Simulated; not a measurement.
Total energies of `C[CH2][Ga]([F])[CH2]C`.

Cartesian coordinates in Å:
```
C 0.200 2.682 1.226
C -0.253 1.916 -0.011
Ga 0.050 -0.025 0.074
F 1.024 -0.497 1.485
C -0.469 -1.568 -1.029
C 0.207 -2.878 -0.641
H 1.260 2.522 1.432
H 0.041 3.759 1.111
H -0.342 2.364 2.119
H -1.317 2.083 -0.211
H 0.266 2.280 -0.906
H -0.271 -1.315 -2.077
H -1.559 -1.657 -0.958
H 0.014 -3.137 0.401
H -0.144 -3.708 -1.262
H 1.292 -2.820 -0.753
```

Total charge 0; spin multiplicity 1. Correlated methods include outer-core shells of Ga, which these sets cover unevenly. Scalar relativity is left out up to krypton. The geometry is a stationary point of PBE0-D4/def2-TZVP. It is one conformer, not always the lowest. Basis def2-TZVPP, the Gaussian-basis code of the program.

RPA on PBE orbitals: Hartree–Fock energy of these orbitals -2180.05299 Eh, correlation -1.92221 Eh (frozen core).

```
             functional  energy without D4 (Eh)  D4 term (kJ/mol)
            LDA (SPW92)             -2178.11659                 –
                    PBE             -2182.68113             -30.2
                 revPBE             -2183.07152             -92.0
                   BLYP             -2183.26155             -65.8
                 r2SCAN             -2183.14666              -7.7
                 B97M-V             -2182.89637                 –
                   PBE0             -2182.75151             -25.6
                  B3LYP             -2183.36156             -48.4
                r2SCANh             -2183.12518              -8.2
                r2SCAN0             -2183.09491              -9.0
HSE06 (plane-wave form)             -2182.73659             -23.9
                  BHLYP             -2183.13214             -37.3
              CAM-B3LYP             -2183.30125             -26.0
                LC-ωPBE             -2182.90349                 –
                ωB97X-V             -2183.04555                 –
                ωB97M-V             -2183.07177                 –
                 B2PLYP             -2182.72755                 –
               PBE-QIDH             -2182.38562                 –
```

B3LYP takes the VWN-RPA correlation (the form of Gaussian; ORCA's B3LYP/G). HSE06 is the plane-wave form, built on full-range PBE exchange. The double hybrids freeze the cores in their second-order part.

LC-ωPBE has ω = 0.4 bohr⁻¹.

Wall-clock times of runs on this molecule (16 atoms): LC-wPBE/def2-TZVPP single point, 6 s; PBE0-D4/def2-TZVPP single point, 7.5 s; wB97X-V/def2-TZVPP single point, 17 s; B97M-V/def2-TZVPP single point, 20 s; wB97M-V/def2-TZVPP single point, 26 s; PBE0-D4/def2-TZVP vibrational analysis, 9.2 min. They ran on 4 threads of Arm Neoverse V2. The hosts were shared, so the times are rough. The program was a development build.
